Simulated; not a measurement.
Process, species as SMILES: FC(F)(F)C(Cl)Cl -> FC(F)(F)[CH]Cl + Cl atom (the C-Cl bond at the site shown breaks; other sites are not compared here)
Geometries: B3LYP-D3(BJ)/def2-TZVP minima from the program, one conformer each, not searched for the lowest.

Wanted: bond dissociation energy (electronic energy difference), in kcal/mol. Valence correlation only, unless marked. UHF or UKS for open shells. Spin-orbit coupling is left out. Non-relativistic. CBS(X,Y): correlation extrapolated as X^-3; Hartree-Fock from the larger set. [CCSD(T)-MP2]/basis is that difference in the basis named.

```
level                                                                 program  bond dissociation energy (kcal/mol)
-------------------------------------------------------------  --------------  -----------------------------------
PBE/def2-TZVPD                                                        unnamed                                 77.0
BLYP/def2-TZVPD                                                       unnamed                                 68.8
B3LYP-D3(BJ)/def2-TZVPD                                       unnamed + dftd3                                 73.1
PBE0-D3(BJ)/def2-TZVP                                         unnamed + dftd3                                 76.8
PBE0-D3(BJ)/def2-TZVPD                                        unnamed + dftd3                                 76.6
PBE0-D4/def2-TZVP                                             unnamed + dftd4                                 76.9
PBE0/def2-TZVPD                                                       unnamed                                 75.1
r2SCAN0-D4/def2-TZVPD                                         unnamed + dftd4                                  ___
CAM-B3LYP-D3(BJ)/def2-TZVPD                                   unnamed + dftd3                                 73.1
CAM-B3LYP/def2-TZVPD                                                  unnamed                                 71.7
wB97X-V/def2-TZVPD                                                    unnamed                                  ___
B2GP-PLYP-D3(BJ)/def2-TZVPD                                   unnamed + dftd3                                 76.4
SCS-MP2/6-31G*                                                        unnamed                                 74.9
RI-MP2/CBS(cc-pV(T+d)Z,cc-pV(Q+d)Z)+[CCSD(T)-MP2]/cc-pV(T+d)Z         unnamed                                  ___
```

**Question.** Some entries are withheld; supply them.

**Answer.** 
- r2SCAN0-D4/def2-TZVPD, bond dissociation energy (kcal/mol): 72.5
- wB97X-V/def2-TZVPD, bond dissociation energy (kcal/mol): 78.1
- RI-MP2/CBS(cc-pV(T+d)Z,cc-pV(Q+d)Z)+[CCSD(T)-MP2]/cc-pV(T+d)Z, bond dissociation energy (kcal/mol): 79.9
